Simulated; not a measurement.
Kinetic energies: the exact non-interacting value of the Kohn-Sham orbitals and orbital-free approximations, as 100 (|E| - |E exact|)/|E exact|, negative where the magnitude is too small. Species: Be2+ [He]; Fr [Rn] 7s1; Lu3+ [Xe] 4f14; Cm3+ [Rn] 5f7. Method: non-relativistic Kohn-Sham, exchange-only LDA, spin-polarised, spherical densities, point nucleus; computed with a radial shooting solver on a logarithmic mesh with Libxc functionals. Every spin shell is full or empty, so the densities are truly spherical. Functionals are evaluated on that one density, not self-consistently.

| functional | Be2+ | Fr | Lu3+ | Cm3+ |
|---|---|---|---|---|
| exact (hartree) | 13.2943 | 22461.2 | 13839.6 | 28375.3 |
| Thomas-Fermi | -9.46 | -4.48 | -4.86 | -4.34 |
| von Weizsacker | 0.00 | -65.61 | -63.12 | -66.72 |
| TF + vW | +90.54 | +29.91 | +32.02 | +28.94 |
| TF + vW/9 | +1.65 | -0.66 | -0.77 | -0.64 |
| LC94 | +1.23 | +0.04 | -0.05 | +0.04 |
| Perdew 92 | +1.67 | -0.65 | -0.76 | -0.63 |
| Thakkar | +1.48 | -0.79 | -0.81 | -0.82 |
| PG1 | +53.61 | +12.00 | +12.94 | +11.57 |
| DePristo-Kress | +1.66 | -0.19 | -0.25 | -0.19 |
| Ernzerhof | +5.28 | -0.46 | -0.54 | -0.45 |

Timing: 4 timed runs behind this took 0.05 to 0.27 s of wall time each, on one thread (processor not recorded).
